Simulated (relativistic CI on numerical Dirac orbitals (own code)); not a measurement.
## Sensitivity of the levels of Cf LXIV to α and to the nuclear radius

Method of calculation: Dirac-Coulomb-Breit CI, KLI orbitals optimised for each configuration, derivatives by finite differences, unscaled Slater integrals, QED left out (own radial code, finite nucleus).

Configuration list (outside the closed core [Ar] 3d10): 4s²4p⁵, 4s²4p⁴4d, 4s4p⁶, 4s²4p⁴4f, 4s4p⁵4d, 4s4p⁵4f. Double excitations out of closed p, d and f shells are left out; levels of such configurations are missing from the list, as are those of other unlisted configurations, and high levels can miss mixing partners.

With x = (α/α₀)² − 1 an excitation energy changes as ω = ω₀ + qx; K = 2q/ω₀ is the relative enhancement. Terms are leading LS components, so labels can repeat. The field-shift factor is F = δν/δ⟨r²⟩ for the transition from the lowest level.

Lowest level 4s²4p⁵ ²P°3/2.

```tsv
Level	ω₀ (cm⁻¹)	q (cm⁻¹)	F (GHz/fm²)
4s²4p⁴4d ⁴D3/2	1932539	150200	116
4s²4p⁴4d ⁴D5/2	1974064	161500	115
4s²4p⁴4d ⁴P1/2	1979987	161500	82.6
4s²4p⁴4d ²F7/2	1989836	149200	111
4s²4p⁴4d ²D3/2	2100783	159700	118
4s²4p⁴4d ²F7/2	2627952	868600	186
4s²4p⁴4d ⁴F9/2	2637463	866800	184
4s²4p⁴4d ²P1/2	2700942	894400	55.1
4s²4p⁴4d ²D5/2	2804901	873500	197
4s²4p⁴4d ²P3/2	2880276	889600	184
4s²4p⁴4d ²D5/2	2922424	894600	170
4s²4p⁵ ²P°1/2	3477318	5.104e+06	-3740
4s²4p⁴4f ²F°5/2	4939149	913800	169
4s²4p⁴4f ⁴D°3/2	4963165	914200	180
4s4p⁶ ²S1/2	4974800	5.487e+06	-23200
4s²4p⁴4f ⁴F°7/2	4981738	912400	251
4s²4p⁴4f ⁴D°1/2	4990980	916600	204
4s²4p⁴4f ²G°9/2	4998652	883400	339
4s²4p⁴4f ²F°5/2	5113194	916200	280
4s²4p⁴4f ²G°9/2	5173374	1.094e+06	314
4s²4p⁴4f ⁴G°11/2	5186377	1.08e+06	370
4s²4p⁴4f ²D°3/2	5224891	1.104e+06	281
4s²4p⁴4f ²F°7/2	5256888	1.088e+06	328
```

At this charge energies of transitions that change n are usually good to better than 1 %, and those within a shell (Δn = 0) to a few per cent.

Question: Which transition from the lowest level has the largest |K|?

Answer: 4s²4p⁵ ²P°1/2 at 3477318 cm⁻¹, K = 2.94.
